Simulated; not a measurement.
Reactions of CH5FSeSi, SMILES `FC[SiH2][SeH]`.

Gas-phase electronic energies from the program, PBE0-D4/def2-TZVP geometries. CBS: MP2 limit from def2 TZ/QZ plus the TZ coupled-cluster correction, frozen cores. This one scheme is used for every species. Triplets are unrestricted, without spin–orbit coupling. Elements past krypton have def2 core potentials. For I, Se outer-core shells are correlated without core-valence functions, which leaves a few kJ/mol of doubt a bond. Scalar relativity is left out up to krypton. Each species was taken in one conformer, which may not be the lowest.

Problem. Order these by ΔE at CCSD(T)/CBS, lowest first. (Estimate.)
A. `FC[SiH2][SeH]` + `P[SeH]` → `P[Se][SiH2][SeH]` + `CF`
B. `FC[SiH2][SeH]` → `[CH2]` (triplet) + `F[SiH2][SeH]`
C. `FC[SiH2][SeH]` + `C1CSC1` → `[SeH]C1CCS1` + `FC[SiH3]`
D. `FC[SiH2][SeH]` + `N=C([SiH3])CI` → `FC[SiH2]CI` + `N=C([SiH3])[SeH]`
E. `FC[SiH2][SeH]` → `[CH]F` + `[SiH3][SeH]`
F. `FC[SiH2][SeH]` + NH₃ → `N[SiH2][SeH]` + `CF`
G. `FC[SiH2][SeH]` → `C[SiH](F)[SeH]`
H. `FC[SiH2][SeH]` + `O=CO[SiH3]` → `O=C([SeH])O[SiH3]` + `FC[SiH3]`

Solution. G (-2.75 eV), A (-0.94 eV), F (-0.78 eV), D (+0.58 eV), H (+0.91 eV), C (+1.03 eV), B (+2.32 eV), E (+3.93 eV).

Largest T1 diagnostic: 0.018, for `[CH]F`.

Wall-clock times of runs on species here: PBE0-D4/def2-TZVP vibrational analysis (15 runs), 1.9 s to 7.7 min each. They ran on 2 to 4 threads of various AMD EPYC, Arm Neoverse and Intel Xeon processors (where recorded). Some shared hosts; development build.
